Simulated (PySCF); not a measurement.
# Adding and removing an electron: SiAt

UHF-CCSD(T); Si cc-pV(D+d)Z, At cc-pVDZ-PP with ECP60; scalar-relativistic core potentials (PySCF 2.14). Neutral (UHF): doublet (π ↑), Re = 2.579 Å, ωe = 324 cm⁻¹, De = 2.53 eV.

SiAt⁺ (RHF): singlet (closed shell), Re = 2.436 Å, ωe = 408 cm⁻¹. The energies at the minima are -550.46307 hartree for SiAt and -550.21334 for SiAt⁺.

(1) Work out the adiabatic ionisation energy, without and with harmonic zero-point energies (1 hartree = 27.2114 eV, 1 eV = 8065.5 cm⁻¹), and the change of the bond length.

Correlated steps freeze 9 core orbitals. Correlated levels converge slowly with the basis: in double zeta they bind strong bonds too weakly, by up to about 1 eV, and carry superposition errors of some tenths. Spin–orbit coupling is left out, which matters for elements this heavy, above all for dissociation energies. The CCSD T1 diagnostic is raised in SiAt⁺, a sign that a single reference may not be enough there. States were picked by a PBE0 search and need not be the measured ground states.

Neutral and ion stand on different kinds of reference determinant, which adds to the error of the difference.

Answers

(1) At CCSD(T): 0.24973 hartree = 6.795 eV between the minima; the zero-point term (408.0 − 324.0)/2 cm⁻¹ = +0.005 eV makes it 6.801 eV. Re changes by -14.3 pm against the neutral. The electron leaves a π orbital, and the shorter bond of the ion fits an antibonding orbital, or a change in how ionic the bond is.
